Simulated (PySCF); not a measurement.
Compound: C₆H₉NO.
Cartesian coordinates in Å at the GFN2-xTB level; atoms count from 1:
```xyz
17
C6H9NO angstrom
N     -2.742   -0.716   -0.227
C     -1.496   -0.615   -0.290
C     -0.619    0.419    0.362
C      0.459   -0.258    1.220
C      1.551   -0.791    0.342
C      1.696   -0.402   -0.917
O      0.931    0.527   -1.550
C      0.080    1.272   -0.710
H     -3.207   -0.004    0.338
H     -0.978   -1.360   -0.887
H     -1.238    1.082    0.978
H      0.867    0.463    1.936
H      0.017   -1.074    1.799
H      2.215   -1.531    0.757
H      2.445   -0.803   -1.583
H     -0.652    1.745   -1.372
H      0.664    2.057   -0.208
```

Level of theory: TDDFT B3LYP/def2-SVPD, vertical, gas phase, core orbitals frozen in the response (PySCF).

Task: Predict the UV-vis stick spectrum at this level.

Result: 

```
state  E (eV)  λ (nm)       f  main configurations (H = HOMO, L = LUMO)
   S1    5.10   243.3  0.0015                    H-1→L (85%), H→L (14%)
   S2    5.27   235.1  0.0048                    H→L (85%), H-1→L (14%)
   S3    5.81   213.5   0.017                  H→L+1 (76%), H→L+2 (21%)
   S4    6.26   197.9   0.041     H→L+2 (43%), H→L+3 (34%), H→L+1 (17%)
   S5    6.42   193.1  0.0024                             H-1→L+1 (95%)
   S6    6.65   186.5   0.071                  H→L+3 (59%), H→L+2 (28%)
   S7    6.75   183.8   0.012                             H-1→L+2 (87%)
   S8    6.86   180.6  0.0035                               H→L+4 (97%)
```

Triplets (Tamm–Dancoff): T1 4.32 eV, H-1→L (95%); T2 4.35 eV, H→L+1 (48%), H→L+2 (39%); T3 5.10 eV, H→L (70%), H-2→L (18%).

The lowest singlet comes at 243 nm (492 kJ/mol) in the ultraviolet; it is very weak; its leading configuration is HOMO-1→LUMO (85%). The most intense listed level is S6 at 6.65 eV (186 nm, f = 0.071), 1.55 eV above S1. Löwdin shares by element: HOMO carbon 61% or more, oxygen 24% (atoms not listed hold the other 15%); LUMO carbon 41% or more, nitrogen 36%, hydrogen 5% or more (atoms not listed hold the other 18%). The oscillator strengths of these states sum to 0.152; summed over the whole spectrum of an exact calculation they would give the number of electrons, 60 (Thomas–Reiche–Kuhn). Orbital energies (eV): HOMO-3 -9.32, HOMO-2 -8.63, HOMO-1 -7.08, HOMO -6.49, LUMO -0.39, LUMO+1 0.10, LUMO+2 0.45. The listed states span 1.77 eV, and the widest gap between neighbours is 0.53 eV (S2 to S3). Singlets were solved by full linear response, triplets in the Tamm–Dancoff approximation.

One conformer stands for the species.

Timing: the TDDFT B3LYP/def2-SVPD run behind this (17 atoms in its input) took 82 s of wall time on one thread (processor not recorded).
